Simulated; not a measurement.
Gas-phase electronic energies from the program, PBE0-D4/def2-TZVP geometries. CCSD(T)/CBS is the MP2 limit (def2-TZVPP, def2-QZVPP) plus CCSD(T) − MP2 in def2-TZVPP, frozen cores. This one scheme is used for every species. DFT in def2-TZVPP. Scalar relativity is left out up to krypton. Each species was taken in one conformer, which may not be the lowest.

Consider the ligand exchange at a Zn–S bond: `B[S][ZnH]` + `C[SiH2]N` → `C[SiH2][NH][ZnH]` + `BS`.

`B[S][ZnH]`:

Cartesian coordinates in Å:
```
B -0.846 0.623 -0.528
S -0.865 -1.148 -0.398
Zn 1.039 -1.032 0.670
H -1.748 1.173 -1.084
H 0.050 1.286 -0.072
H 2.370 -0.902 1.412
```

`C[SiH2]N`:

```xyz
10

C     1.132   -0.440   -0.694
Si   -0.460    0.445   -0.264
N    -1.111    0.131    1.297
H     1.460   -0.173   -1.703
H     1.003   -1.525   -0.659
H     1.933   -0.173    0.001
H    -1.498    0.050   -1.255
H    -0.218    1.912   -0.345
H    -1.555   -0.749    1.501
H    -0.685    0.522    2.120
```

`C[SiH2][NH][ZnH]`:

Cartesian coordinates in Å:
```
C -0.724 0.041 -1.269
Si -0.305 -1.022 0.212
N 0.695 -0.112 1.267
Zn 1.266 1.601 1.020
H -1.266 0.944 -0.974
H -1.362 -0.511 -1.965
H 0.176 0.338 -1.816
H 0.361 -2.273 -0.263
H -1.575 -1.458 0.869
H 0.995 -0.577 2.113
H 1.739 3.030 0.806
```

`BS`:

```xyz
5

B    -0.308    0.282    0.402
S     0.599   -1.097   -0.223
H    -0.745    0.159    1.504
H    -0.466    1.267   -0.247
H     0.921   -0.612   -1.435
```

| level | ΔE (eV) |
| --- | --- |
| CAM-B3LYP | 0.51 |
| RPA@PBE/def2-TZVPP | 0.42 |

Problem. What does CCSD(T)/CBS give? (Estimate.)

Solution. The calculation gave: +0.55 eV. The listed levels differ from it by -0.04, -0.13 eV.

Problem. What do rigid-rotor, harmonic-oscillator terms from PBE0-D4/def2-TZVP frequencies (298.15 K, 1 bar) make of the CCSD(T)/CBS value? (An estimate is asked.)

Solution. The calculation gave: ΔZPE = -0.05 eV, ΔH = +0.49 eV, ΔS = -8 J/(mol·K), ΔG = +0.51 eV.

Largest T1 diagnostic among the species: 0.017.

From BLYP to BHLYP (50 % exact exchange), in def2-TZVPP and without D4, ΔE moves by +0.08 eV. The D4 term adds −0.04 eV with B3LYP and −0.02 eV with PBE0; it sums over pairs of atoms, weighted by their polarisabilities, and B3LYP, whose exchange is more repulsive, gets the larger term.

B3LYP here is the variant with VWN-RPA as its local correlation; programs differ in this.

Wall times of runs on species here (5 to 11 atoms): PBE0-D4/def2-TZVPP single point (4 runs), 0.55 to 2.9 s each on 2 to 4 threads; CCSD(T)/def2-QZVPP single point, 12 s on 2 threads; MP2/def2-QZVPP single point, 18 s on 2 threads; PBE0-D4/def2-TZVP relaxation (4 runs), 4.1 to 52 s each on 2 to 4 threads; CCSD(T)/def2-TZVPP single point (2 runs), 1.5 to 50 s each on 2 threads; PBE0-D4/def2-TZVP vibrational analysis (4 runs), 8 s to 2.6 min each on 2 to 4 threads. They ran on AMD EPYC 7R13 or Intel Xeon Platinum 8488C (where recorded). Some hosts were shared, and the program was a development build.
